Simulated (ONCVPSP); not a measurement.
# Building the ONCV potential for uranium (U) (BLYP, scalar-relativistic).

ONCVPSP 4.0.1 input, shortened (lines: element, Z, core and valence counts, functional; n l f; lmax; l rc ep ncon nbas qcut; lloc lpopt rc5 dvloc0; l nproj debl; icmod fcfact rcfact), BLYP, scalar-relativistic:

```
  U 92.00   13    5  -106131      upf
    1    0    2.00
    2    0    2.00
    2    1    6.00
    3    0    2.00
    3    1    6.00
    3    2   10.00
    4    0    2.00
    4    1    6.00
    4    2   10.00
    4    3   14.00
    5    0    2.00
    5    1    6.00
    5    2   10.00
    5    3    2.00
    6    0    2.00
    6    1    6.00
    6    2    2.00
    7    0    2.00
    3
    0    2.55    0.00    3    6    4.00
    1    2.80    0.00    4    8    5.60
    2    4.00    0.00    3    8    4.70
    3    1.15    0.00    4    8   11.00
    4    5    0.80    0.00
    0    2    3.70
    1    2    1.00
    2    1    2.70
    3    2    1.20
    3    1.75    1.65
```

All-electron outer shells of the reference configuration (BLYP, scalar-relativistic, ld1.x):

```
shell  level (eV)  outermost node (bohr)  outermost maximum (bohr)
   5d     -102.95                   0.43                      0.79
   6s      -50.46                   0.78                      1.34
   6p      -25.09                   0.88                      1.59
   5f       -6.11                   0.44                      1.04
   7s       -4.44                   1.73                      3.37
   6d       -2.92                   1.07                      2.32
```

(1) Estimate the cutoffs (Ha) at which the residual kinetic energy of the hardest occupied pseudo-wave falls to 1 and 0.1 mHa per electron.

(2) What does a ghost test show?

(3) Which valence shell sets the plane-wave cutoff?

## Answers

(1) 56 Ha and 122 Ha.

(2) Ghosts flagged at negative energy: s at -580.2 eV, s at -10.1 eV, p at -381.0 eV, d at -188.6 eV; no localised positive-energy state flagged. A true bound ghost makes a file unfit for plane-wave use.

(3) 5f: 56 Ha for 1 mHa per electron, against 7 Ha for 6p.

Its largest configuration-test error is -87 meV (5f3 6s2 6p6 6d1 7s1). 2 of 4 tests not solved or not reliable.

Timing: the ONCVPSP run behind this took 5.7 s on one thread (processor not recorded).
